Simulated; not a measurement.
A nudged elastic band was laid between two geometries of GeH4O2 + H2O (10 atoms, charge 0, multiplicity 1).

Level of theory: RKS r2SCAN-D4/def2-mTZVP.

```yaml
movable_images: 5
climbing_image: yes
spring: 5.0 eV/Å²
optimiser: quadratic models (default)
start_path: through a guess of the saddle point
force_threshold: 0.05 eV/Å
iteration_limit: 60
end_points: relaxed
```

Initial state:

```xyz
10
Properties=species:S:1:pos:R:3
Ge -0.521 -0.221 -0.026
H -0.909 0.252 1.370
O 1.213 0.200 -0.195
H 1.435 0.437 -1.107
O -1.396 0.725 -1.257
H -1.762 0.169 -1.957
H -0.723 -1.722 -0.304
O 1.930 1.765 2.079
H 1.834 1.266 1.248
H 2.696 1.360 2.506
```

Final state:

```xyz
10
Properties=species:S:1:pos:R:3
Ge 0.426 -0.033 -0.252
H -0.616 0.611 3.522
O 1.054 -0.196 -1.909
H 2.021 -0.224 -1.934
O -1.105 0.820 -0.485
H -1.202 1.090 -1.410
H 0.229 -1.354 0.482
O 1.536 0.917 0.756
H 1.510 1.858 0.532
H -0.054 0.741 3.053
```

**Question.** Which bonds break or form, and what moves?

**Answer.** Bonds broken: Ge1–H2, O8–H10. Bonds formed: Ge1–O8, H2–H10. GeH4O2 + H2O becomes GeH4O3 + H2.

**Question.** Give the energies along the band, and the barrier.

**Answer.** It converged. The highest image is number 3 of 0 to 6, 1.85 eV above the first end and 2.04 eV above the last; the last end lies 0.19 eV below the first. Neighbouring images differ by up to 1.8 eV, so the band resolves the path poorly. A vibrational analysis at the climbing image gives one clearly imaginary mode, 1413i cm⁻¹: a first-order saddle point. The orbitals stay closed-shell, which can raise the energy where a bond breaks towards radicals; this wasn't checked here.

```
image  path coordinate (Å)  energy (eV)  Ge1–H2 (Å)  O8–H10 (Å)  Ge1–O8 (Å)
    0                 0.00         0.00        1.52        0.97        3.79
    1                 1.61         0.01        1.52        0.97        3.59
    2                 3.22         0.08        1.53        0.97        2.77
    3                 4.84         1.85        1.93        1.26        1.95
    4                 6.29         0.07        3.04        2.15        1.77
    5                 7.74        -0.14        3.64        2.46        1.77
    6                 9.19        -0.19        3.97        2.80        1.78
```

**Question.** What is the geometry of the highest image?

**Answer.** 
```xyz
10
Properties=species:S:1:pos:R:3
Ge 0.183 0.181 0.067
H -0.129 -0.038 1.961
O 1.814 0.062 -0.668
H 1.929 -0.774 -1.141
O -1.022 1.207 -0.727
H -1.700 0.672 -1.164
H -0.350 -1.275 -0.067
O 0.852 1.682 1.111
H 1.823 1.693 1.071
H 0.395 0.822 1.915
```

Run time: 4.1 min on 4 threads of Arm Neoverse V2 (shared host), peak memory 0.2 GiB.
